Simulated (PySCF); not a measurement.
Members of one series of related molecules.

All values: CAM-B3LYP/def2-SVPD (PySCF) at PBE0-D3(BJ)/def2-SVP geometries, gas phase, one conformer each. Core orbitals are frozen in the response; Δα² is half the sum of the squared differences of the principal polarisabilities. The calculation is non-relativistic, for germanium too.

Question: Rank by vertical ionisation energy (ΔSCF), lowest first.
A. `C[NH][GeH]([GeH3])[GeH3]`
B. `O=[C](O)[GeH]([GeH3])[GeH3]`
C. `[H]/N=[CH]\[GeH]([GeH3])[GeH3]`

Answer: A (8.32 eV), C (9.19 eV), B (9.69 eV).

Question: Rank by HOMO–LUMO gap, highest first.
A. `O=[C](O)[GeH]([GeH3])[GeH3]`
B. `[H]/N=[CH]\[GeH]([GeH3])[GeH3]`
C. `C[NH][GeH]([GeH3])[GeH3]`
D. `C[O][GeH]([GeH3])[GeH3]`

Answer: A (9.23 eV), D (8.99 eV), B (8.54 eV), C (8.33 eV).

All values together:

| SMILES | formula | μ (D) | HOMO (eV) | LUMO (eV) | α (Å³) | Δα (Å³) | electrons | α per electron (Å³) | ΔSCF removal energy (eV) |
| --- | --- | --- | --- | --- | --- | --- | --- | --- | --- |
| O=[C](O)[GeH]([GeH3])[GeH3] | CH8Ge3O2 | 1.70 | -9.04 | 0.18 | 18.04 | 3.81 | 126 | 0.143 | 9.69 |
| [H]/N=[CH]\[GeH]([GeH3])[GeH3] | CH9Ge3N | 2.03 | -8.51 | 0.04 | 18.08 | 5.14 | 118 | 0.153 | 9.19 |
| C[NH][GeH]([GeH3])[GeH3] | CH11Ge3N | 0.70 | -7.76 | 0.57 | 18.49 | 5.31 | 120 | 0.154 | 8.32 |
| C[O][GeH]([GeH3])[GeH3] | CH10Ge3O | 0.99 | -8.59 | 0.40 | 17.64 | 5.17 | 120 | 0.147 | 9.20 |

Conformers: `[O:1]=[C:2]([OH:3])[GeH:4]([GeH3:5])[GeH3:6]` with O1–C2–O3–H 0°, O1–C2–Ge4–Ge5 -131°; `[H]/[N:1]=[CH:2]\[GeH:3]([GeH3:4])[GeH3:5]` with N1–C2–Ge3–Ge4 -113°; `[CH3:1][NH:2][GeH:3]([GeH3:4])[GeH3:5]` with C1–N2–Ge3–Ge4 -178°; `[CH3:1][O:2][GeH:3]([GeH3:4])[GeH3:5]` with C1–O2–Ge3–Ge4 67°.

Timing: 4 timed runs behind this (TDDFT CAM-B3LYP/def2-SVPD; inputs of 14 to 16 atoms) took 2.2 to 9.2 min of wall time each, on one thread of various AMD EPYC, Arm Neoverse and Intel Xeon processors. The hosts were shared with other jobs.
